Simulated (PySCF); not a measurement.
**Tl(CH3)2(OH) at several levels of theory**

Computed with PySCF 2.14.0 (density fitting, no spin-orbit coupling) at the geometry relaxed with PBE:

```xyz
11
Tl(CH3)2(OH) (singlet)
Tl    0.0261    0.1030    0.0469
C     2.1604   -0.5015    0.0565
H     2.4827   -0.6099   -0.9963
H     2.7608    0.2805    0.5566
H     2.2552   -1.4661    0.5876
C    -1.5028    1.6923   -0.0070
H    -1.9244    1.6989   -1.0293
H    -2.2832    1.3999    0.7184
H    -1.0740    2.6793    0.2416
O    -1.2434   -1.6364    0.1107
H    -0.6853   -2.4384    0.1044
```

| level | basis | state | HOMO (eV) | gap (eV) | charge on Tl1 (e) | dipole about the centre of mass (D) | largest force component (eV/Å) |
| --- | --- | --- | --- | --- | --- | --- | --- |
| PBE | Tl def2-SVP with ECP60, C def2-SVP, H def2-SVP, O def2-SVP | singlet | -5.31 | 3.95 | 0.33 | 2.78 | 0.02 |
| r2SCAN | the same | singlet | -5.60 | 4.45 | 0.43 | 3.03 | 0.46 |
| HF | the same | singlet | -9.98 | 11.68 | 0.75 | 3.88 | 1.70 |
| TPSSh | the same | singlet | -5.98 | 5.00 | 0.42 | 3.01 | 0.36 |
| PBE | Tl def2-TZVP with ECP60, C def2-TZVP, H def2-TZVP, O def2-TZVP | singlet | -5.64 | 4.10 | 0.74 | 3.11 | 0.31 |
| PBE | Tl x2c-SVPall, C x2c-SVPall, H x2c-SVPall, O x2c-SVPall | singlet | -5.31 | 3.96 | 0.48 | 2.74 | 0.19 |

Charges are Mulliken's, which hang on the basis. The relaxation used the grid (50, 194), these runs (75, 302) or, all-electron (x2c bases, spin-free X2C Hamiltonian), (99, 590).

(1) What does M06-L with Tl def2-SVP with ECP60, C def2-SVP, H def2-SVP, O def2-SVP give here?

No frequency check is given that shows the relaxed geometry to be a minimum.

## Answers

(1) state singlet, HOMO (eV) -5.45, gap (eV) 4.48, charge on Tl1 (e) 0.63, dipole about the centre of mass (D) 3.11, largest force component (eV/Å) 0.49. Time: 16 s on 2 threads of Arm Neoverse V1, with other jobs on the host, from an already converged density.
